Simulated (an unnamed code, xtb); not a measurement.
One start relaxed at several levels (xtb for GFN2-xTB, else the unnamed code in def2-TZVP; the unnamed code runs restricted): ClH4O2Si2 (charge +1), drawn as O[Si@]1(Cl)[OH+][SiH2]1.

```xyz
9

Cl    -1.8682     1.9841     0.4876
O     -0.2660     0.5634    -1.9880
Si     0.0499    -1.2488     0.8817
O      0.7570     0.2984     0.6235
Si    -0.6725     0.4685    -0.3226
H      0.1571     1.4527    -2.0906
H      0.8099    -2.2950     0.1800
H     -0.4484    -1.3598     2.2605
H      1.4812     0.1363    -0.0321
```
Charge +1, spin multiplicity 1.

Bonds are judged by distance (1.2 times the sum of covalent radii, 1.32 for bridging hydrogen, 1.5 where pieces are held stiffly; atoms across a flat four-ring of two O, N, S or halogen bridges, and doubly bridged s-block atoms, are not joined).

| level | first stationary point | lowering from it (kcal/mol) | final structure | point group | Cl–Si bonds (Å) | O–Si bonds (Å) | Si–Si bonds (Å) | lowest mode (cm⁻¹) | rough cost (core-s, shared machine) |
|---|---|---|---|---|---|---|---|---|---|
| GFN2-xTB | minimum | 0.0 | [H]/[O+]=[Si](\Cl)[SiH2]O | Cs | 1.961 | 1.582 to 1.606 | 2.347 | 33 | - |
| PBE0-D3(BJ) | minimum | 0.0 | [?] | [?] | [?] | [?] | [?] | [?] | 700 |

Estimate the withheld PBE0-D3(BJ) entries.


- PBE0-D3(BJ), final structure: same bonds
- PBE0-D3(BJ), point group: C1
- PBE0-D3(BJ), Cl–Si bonds (Å): 1.991
- PBE0-D3(BJ), O–Si bonds (Å): 1.591 to 1.808
- PBE0-D3(BJ), Si–Si bonds (Å): 2.245
- PBE0-D3(BJ), lowest mode (cm⁻¹): 113

PBE0-D3(BJ): Another start of this set ends 4.50 kcal/mol lower at this level ([H]/[O+]=[Si](\O)[SiH2]Cl; Cs).
